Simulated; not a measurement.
Isomers of C$_{2}$H$_{5}$GeNO, relaxed with PBE0-D4/def2-TZVP; electronic energies, one conformer each and not always the lowest. Functionals use def2-TZVPP; CBS adds triple-zeta CCSD(T) − MP2 to the MP2 limit of def2-TZVPP and def2-QZVPP.

Outer-core shells of Ge are correlated without core-valence functions. Scalar relativity is left out up to krypton. Spin–orbit coupling is left out.

Q: Order them by energy at frozen-core CCSD(T)/CBS, lowest first. (An estimate is asked.)
A. `C=[N][GeH]1[CH2][O]1`
B. `[GeH3][CH]1N=CO1`
C. `NC#C[O][GeH3]`
D. `N=C1[CH2][GeH2][O]1`

A: D (0.0 kJ/mol), A (138.1 kJ/mol), B (172.3 kJ/mol), C (206.7 kJ/mol).

Q: How do PBE-D4, B3LYP-D4, HF/CBS(def2), r2SCAN-D4 place them (kJ/mol, against `N=C1[CH2][GeH2][O]1`)? (Best estimate.)

A: the program gave:
```tsv
isomer	PBE-D4	B3LYP-D4	HF/CBS(def2)	r2SCAN-D4
`C=[N][GeH]1[CH2][O]1`	144.4	141.4	156.5	149.3
`NC#C[O][GeH3]`	207.9	190.4	174.4	212.6
`[GeH3][CH]1N=CO1`	169.0	174.8	178.7	177.8
```

B3LYP here is the variant with VWN-RPA as its local correlation; programs differ in this.

Wall-clock times of runs on species here (10 atoms): PBE-D4/def2-TZVPP single point (4 runs), 1.1 to 2.8 s each; CCSD(T)/def2-TZVPP single point (4 runs), 63 s to 3.5 min each. They ran on 4 threads of various AMD EPYC, Arm Neoverse and Intel Xeon processors. The hosts were shared, so the times are rough. The program was a development build.
